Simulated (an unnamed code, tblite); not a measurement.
Cost and result up the ladder for ZrCp2(OH)2 (C₁₀H₁₂O₂Zr) (25 atoms). Total charge 0; singlet. Geometry: r2SCAN-D4/def2-SVP.

```xyz
25

Zr    0.453    0.186   -0.175
C    -0.702   -0.424    2.018
C     0.301    0.516    2.355
C     1.567   -0.084    2.114
C     1.343   -1.401    1.638
C    -0.058   -1.610    1.560
H    -1.779   -0.271    2.099
H     0.139    1.537    2.700
H     2.534    0.401    2.248
H     2.109   -2.123    1.354
H    -0.550   -2.526    1.229
C    -0.481    0.513   -2.537
C    -1.129    1.482   -1.730
C    -1.944    0.800   -0.789
C    -1.818   -0.598   -1.037
C    -0.912   -0.773   -2.111
H     0.245    0.708   -3.326
H    -1.009    2.563   -1.797
H    -2.571    1.267   -0.028
H    -2.334   -1.392   -0.496
H    -0.570   -1.724   -2.519
O     1.228    2.016    0.027
H     1.320    2.619   -0.720
O     1.877   -0.738   -1.227
H     2.740   -0.945   -0.850
```

The unnamed code on 4 threads of Arm Neoverse V1 on a shared host; xTB runs through tblite on one thread. Times are rough, summed over both states, and most runs start from the orbitals of an earlier one. PBE0-D4/def2-SVP serves as the yardstick here, not as an exact answer. The other state is a doublet.

In the def2 sets Zr takes a core potential; there is no spin–orbit coupling. The xTB rows come from tblite.

Raw xTB energies of ions are shifted by several eV.

```csv
level,functions,vertical IE (eV),difference from PBE0-D4/def2-SVP (eV)
PBE-D4/def2-SVP,259,7.86,-0.35
GFN2-xTB,69,12.19,3.98
PBE0-D4/def2-SVP,259,8.21,0.00
GFN1-xTB,81,13.16,4.95
```

Task: Estimate how long each takes.

Result: PBE-D4/def2-SVP 25 s; PBE0-D4/def2-SVP 64 s. On shared hardware such times vary by a factor of up to 3.

Wall time of the runs with 25 atoms in the input: PBE-D4/def2-SVP single point in the unnamed code (2 runs), 7 to 18 s each on 4 threads; PBE0-D4/def2-SVP single point in the unnamed code (2 runs), 13 to 51 s each on 4 threads. They ran on Arm Neoverse V1. The machines were shared, and the unnamed code was a development build.
